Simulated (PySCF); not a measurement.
A PySCF script (with the pyscf-properties extension) for the NMR shieldings of SMILES FCCC1COC1, C₅H₉FO, on a GFN2-xTB geometry:

```python
import basis_set_exchange as bse
import numpy as np
from pyscf import gto, dft
from pyscf.prop import nmr

atoms = """
F     2.339187   -0.656545    1.241898
C     2.059440    0.075554    0.112662
C     0.792822   -0.445539   -0.552205
C    -0.430976   -0.242911    0.330268
C    -1.774898   -0.666653   -0.277005
O    -2.267151    0.673319   -0.220684
C    -1.050103    1.162481    0.346530
H     2.927651   -0.025506   -0.546190
H     1.948603    1.115664    0.435253
H     0.662046    0.071377   -1.504180
H     0.913735   -1.512753   -0.751408
H    -0.242906   -0.654479    1.322318
H    -2.379819   -1.347123    0.327795
H    -1.723935   -1.037330   -1.305129
H    -0.568536    1.897928   -0.305995
H    -1.212758    1.601459    1.334660
"""
names = dict.fromkeys(["F", "C", "O", "H"], "pcSseg-1")
basis = {el: gto.basis.parse(bse.get_basis(n, elements=[el], fmt="nwchem")) for el, n in names.items()}
mol = gto.M(atom=atoms, basis=basis, charge=0, verbose=0)
mf = dft.RKS(mol, xc="PBE0")
mf.grids.level = 2
mf.grids.alignment = dft.numint.BLKSIZE   # the property module wants whole blocks of grid points
mf.conv_tol = 1e-9
mf.kernel()

calc = nmr.RKS(mf)   # GIAO
C = mf.mo_coeff
Co = C[:, mf.mo_occ > 0]
resp = mf.gen_response(singlet=True, hermi=2)
def vind(x):   # induced exchange potential for any number of trial vectors
    d = np.einsum("pi,xij,qj->xpq", C, 2 * x.reshape(-1, C.shape[1], Co.shape[1]), Co, optimize=True)
    return np.einsum("xpq,pi,qj->xij", resp(d - d.transpose(0, 2, 1)), C, Co, optimize=True).ravel()
mo1, _ = nmr.rhf.solve_mo1(calc, with_cphf=vind)
sigma = calc.kernel(mo1)
for i, s in enumerate(sigma):   # ppm
    print("%2d %-2s %9.2f" % (i, mol.atom_pure_symbol(i), np.trace(s) / 3))
```

**Question.** Give the expected output.

**Answer.** 
```
 0 F     424.97
 1 C     103.90
 2 C     145.85
 3 C     154.80
 4 C     108.34
 5 O     334.59
 6 C     107.85
 7 H      26.86
 8 H      27.30
 9 H      30.05
10 H      29.63
11 H      28.38
12 H      26.70
13 H      27.24
14 H      27.28
15 H      26.67
```

These numbers come from an equivalent density-fitted implementation of the same equations, which agrees with the script to about 0.01 ppm for H and up to a few tenths of a ppm for heavy atoms, so last digits may differ.

**Question.** Turn these shieldings into chemical shifts. δ = σ(ref) − σ, references computed at the same level: 19F (σref 170.95) against CFCl3; 13C (σref 186.93) and 1H (σref 31.72) vs TMS; 17O (σref 336.08) vs H2O.

**Answer.** Averaging equivalent atoms: F 0: -254.0; C 1: 83.0; C 4/6: 78.8; C 2: 41.1; C 3: 32.1; O 5: 1.5; H 12/15: 5.03; H 7/8: 4.64; H 13/14: 4.46; H 11: 3.33; H 9/10: 1.88 ppm. Unscaled 19F shifts against computed CFCl3 carry errors that often reach 10 to 50 ppm. Experimental scales use liquid or dissolved standards, which lie at an offset from isolated H2O (liquid H2O: subtract about 36 ppm).

Size and cost of the density-fitted run: 164 basis functions, 46 s wall time on 1 thread of an Arm Neoverse N1, shared host; peak memory 0.74 GiB.
